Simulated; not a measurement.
Harmonic frequencies (cm⁻¹) at PBE0-D4/def2-TZVP from the program: 14, 78, 107, 166, 170, 193, 243, 256, 523, 642, 643, 645, 694, 981, 982, 1055, 1228, 1256, 1416, 1450, 1495, 1496, 3056, 3087, 3127, 3131, 3152.

Each molecule was computed in one conformer, which needn't be the lowest.

Question: Which molecule is it?
A. `C[CH2][Sn]([F])([F])[F]`
B. `[CH3][SnH]([F])[SiH3]`
C. `C[O][Sn]([F])([F])[O]C`
D. `C#[C][SnH2][C]#C`

Answer: A.

Wall times of runs on species here: PBE0-D4/def2-TZVP vibrational analysis (4 runs), 1.8 to 4.1 min each. They ran on 2 to 4 threads of various AMD EPYC and Arm Neoverse processors, plus one NVIDIA H100 GPU for one of the runs. Shared hosts and GPUs; development build.
